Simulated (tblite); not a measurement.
Parent: `[N:1]#[C:2][CH2:3][C@@H:4]([SiH3:5])[CH2:6][Cl:7]` with C2–C3–C4–Si5 -61°, C3–C4–C6–Cl7 63°, C4H8ClNSi.

Structures optimised with GFN2-xTB, isolated species. One conformer each, not checked by frequencies here.

```csv
coordinate of the parent,value
N1≡C2,1.144 Å
C2–C3,1.439 Å
C3–C4,1.537 Å
C4–Si5,1.921 Å
C4–C6,1.514 Å
C6–Cl7,1.797 Å
N1–C2–C3,179.0°
C2–C3–C4,111.7°
C3–C4–Si5,111.8°
C3–C4–C6,110.7°
Si5–C4–C6,110.6°
C4–C6–Cl7,111.5°
```

How does the shared frame change in `[N:1]#[C:2][CH2:3][C@@H:4]([SiH3:5])[CH2:6][CH2:7][Cl:8]` with C2–C3–C4–Si5 -61°, C3–C4–C6–C7 177°, C4–C6–C7–Cl8 -59°, C5H10ClNSi? Atoms pair as N1 = N1, C2 = C2, C3 = C3, C4 = C4, Si5 = Si5, C6 = C6 (parent first).

```csv
parent,relative,value in the relative,change
N1≡C2,N1≡C2,1.144 Å,0.000
C2–C3,C2–C3,1.439 Å,0.000
C3–C4,C3–C4,1.538 Å,+0.001
C4–Si5,C4–Si5,1.918 Å,-0.003
C4–C6,C4–C6,1.531 Å,+0.017
N1–C2–C3,N1–C2–C3,179.1°,+0.1
C2–C3–C4,C2–C3–C4,111.4°,-0.3
C3–C4–Si5,C3–C4–Si5,111.0°,-0.8
C3–C4–C6,C3–C4–C6,109.0°,-1.7
Si5–C4–C6,Si5–C4–C6,113.8°,+3.2
```

Of the parent's bonds, C4–C6 changes most (+0.017 Å). Bonds of the relative outside the shared frame: C6–C7 1.518, C7–Cl8 1.786 Å. Point group C1 → C1.

How does the shared frame change in `[N:1]#[C:2][CH2:3][C@H:4]([CH2:5][Cl:6])[SiH2:7][CH2:8][Cl:9]` with C2–C3–C4–C5 -60°, C3–C4–C5–Cl6 -173°, C3–C4–Si7–C8 -37°, C4–Si7–C8–Cl9 74°, C5H9Cl2NSi? Atoms pair as N1 = N1, C2 = C2, C3 = C3, C4 = C4, Si5 = Si7, C6 = C5, Cl7 = Cl6 (parent first).

| parent | relative | value in the relative | change |
| --- | --- | --- | --- |
| N1≡C2 | N1≡C2 | 1.143 Å | -0.001 |
| C2–C3 | C2–C3 | 1.441 Å | +0.002 |
| C3–C4 | C3–C4 | 1.537 Å | 0.000 |
| C4–Si5 | C4–Si7 | 1.921 Å | 0.000 |
| C4–C6 | C4–C5 | 1.521 Å | +0.007 |
| C6–Cl7 | C5–Cl6 | 1.777 Å | -0.020 |
| N1–C2–C3 | N1–C2–C3 | 178.6° | -0.4 |
| C2–C3–C4 | C2–C3–C4 | 110.8° | -0.9 |
| C3–C4–Si5 | C3–C4–Si7 | 113.9° | +2.1 |
| C3–C4–C6 | C3–C4–C5 | 109.3° | -1.4 |
| Si5–C4–C6 | Si7–C4–C5 | 109.4° | -1.2 |
| C4–C6–Cl7 | C4–C5–Cl6 | 109.6° | -1.9 |

Of the parent's bonds, C6–Cl7 changes most (-0.020 Å). Bonds of the relative outside the shared frame: Si7–C8 1.916, C8–Cl9 1.787 Å. Point group C1 → C1.

How does the shared frame change in `[CH2:1]=[CH:2][SiH2:3][C@H:4]([CH2:5][Cl:6])[CH2:7][C:8]#[N:9]` with C1–C2–Si3–C4 -129°, C2–Si3–C4–C5 -43°, Si3–C4–C5–Cl6 -51°, Si3–C4–C7–C8 -172°, C6H10ClNSi? Atoms pair as N1 = N9, C2 = C8, C3 = C7, C4 = C4, Si5 = Si3, C6 = C5, Cl7 = Cl6 (parent first).

```json
{"parent": "N1≡C2", "relative": "N9≡C8", "value in the relative": "1.144 Å", "change": "0.000"}
{"parent": "C2–C3", "relative": "C8–C7", "value in the relative": "1.440 Å", "change": "+0.001"}
{"parent": "C3–C4", "relative": "C7–C4", "value in the relative": "1.535 Å", "change": "-0.002"}
{"parent": "C4–Si5", "relative": "C4–Si3", "value in the relative": "1.924 Å", "change": "+0.003"}
{"parent": "C4–C6", "relative": "C4–C5", "value in the relative": "1.517 Å", "change": "+0.003"}
{"parent": "C6–Cl7", "relative": "C5–Cl6", "value in the relative": "1.785 Å", "change": "-0.012"}
{"parent": "N1–C2–C3", "relative": "N9–C8–C7", "value in the relative": "177.9°", "change": "-1.1"}
{"parent": "C2–C3–C4", "relative": "C8–C7–C4", "value in the relative": "111.0°", "change": "-0.7"}
{"parent": "C3–C4–Si5", "relative": "C7–C4–Si3", "value in the relative": "109.9°", "change": "-1.9"}
{"parent": "C3–C4–C6", "relative": "C7–C4–C5", "value in the relative": "110.4°", "change": "-0.3"}
{"parent": "Si5–C4–C6", "relative": "Si3–C4–C5", "value in the relative": "112.3°", "change": "+1.7"}
{"parent": "C4–C6–Cl7", "relative": "C4–C5–Cl6", "value in the relative": "110.4°", "change": "-1.1"}
```

Of the parent's bonds, C6–Cl7 changes most (-0.012 Å). Bonds of the relative outside the shared frame: C1=C2 1.324, C2–Si3 1.878 Å. Point group C1 → C1.

The numbers are calculated, not measured.

Timing: 4 timed runs behind this (GFN2-xTB geometry optimisation; inputs of 15 to 19 atoms) took 0.69 to 2.9 s of wall time each, on one thread of Arm Neoverse N1. The hosts were shared with other jobs, which can slow a run.
